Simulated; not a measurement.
Effect of the nuclear size on neutral darmstadtium, [Rn] 5f14 6d9 7s1. Calculated with a radial shooting solver on a logarithmic mesh with Libxc functionals: Dirac Kohn-Sham, PBE, spin-unpolarised, spherical densities, finite nucleus; open shells are shared between the two j in proportion to 2j + 1; Fermi nuclear charge, rms radius 6.05 fm. The rms radius is varied about that value; shifts are against it.

rms radius (fm),total energy shift (eV),density at nucleus (e/bohr^3),1s1/2 shift (meV),2s1/2 shift (meV),6s1/2 shift (meV),6p1/2 shift (meV),7s1/2 shift (meV),6d5/2 shift (meV),7p1/2 (empty) shift (meV)
5.2109,-576,3.33e+07,-207000,-43100,-207,-27.7,-21.6,3.89,-0.761
5.7254,-225,3.064e+07,-81000,-16800,-81.0,-10.8,-8.43,1.52,-0.298
6.0522,0,2.917e+07,0.000,0.000,0.000,0.000,0.000,0.000,0.000
6.3609,214,2.792e+07,77000,16000,76.9,10.3,8.00,-1.45,0.285
6.9116,599,2.593e+07,216000,44700,215,29.0,22.4,-4.05,0.802

Slopes of the eigenvalues against <r^2> in GHz/fm^2, as finite differences over the two radii next to the reference (eigenvalue slopes, not the field-shift constants of lines): 1s1/2 4970000, 2s1/2 1030000, 6s1/2 4970, 6p1/2 667, 7s1/2 517, 6d5/2 -93.4, 7p1/2 (empty) 18.4.

Run times: 5 timed runs behind this took 0.3 to 0.31 s of wall time each (median 0.31 s), on one thread (processor not recorded).
